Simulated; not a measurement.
Reactions of C2H6AlBr (`[AlH2][CH2]CBr`).

Calculated with an electronic-structure code (gas phase, PBE0-D4/def2-TZVP geometries, no zero-point term in ΔE). CBS: MP2 limit from def2 TZ/QZ plus the TZ coupled-cluster correction, frozen cores. This one scheme is used for every species. For Br outer-core shells are correlated without core-valence functions, which leaves a few kJ/mol of doubt a bond. Scalar relativity is left out up to krypton. One conformer a species, not always the lowest. Close contacts that the SMILES don't draw, and that count in the energies: Al···S 2.51 Å in `N=CS[CH2][AlH2]`; Al···S 2.49 Å in `CSC[CH2][AlH2]`.

Order these by ΔE at CCSD(T)/CBS, lowest first. (Best estimate.)
A. `[AlH2][CH2]CBr` + `C1[SiH2][SiH2]1` → `[AlH2][SiH]1C[SiH2]1` + `CCBr`
B. `[AlH2][CH2]CBr` + `N[SiH2]S` → `N[SiH2][S][AlH2]` + `CCBr`
C. `[AlH2][CH2]CBr` + `N=CS` → `N=CS[CH2][AlH2]` + `CBr`
D. `[AlH2][CH2]CBr` + CH₃SH → `CSC[CH2][AlH2]` + HBr

B (-34.0 kcal/mol), A (-15.1 kcal/mol), D (-11.7 kcal/mol), C (-2.9 kcal/mol).

Largest T1 diagnostic: 0.015, for `[AlH2][SiH]1C[SiH2]1`.

Wall times of runs on species here: PBE0-D4/def2-TZVP vibrational analysis (8 runs), 3.5 s to 6.6 min each. They ran on 2 to 4 threads of various AMD EPYC, Arm Neoverse and Intel Xeon processors (where recorded). Some shared hosts; development build.
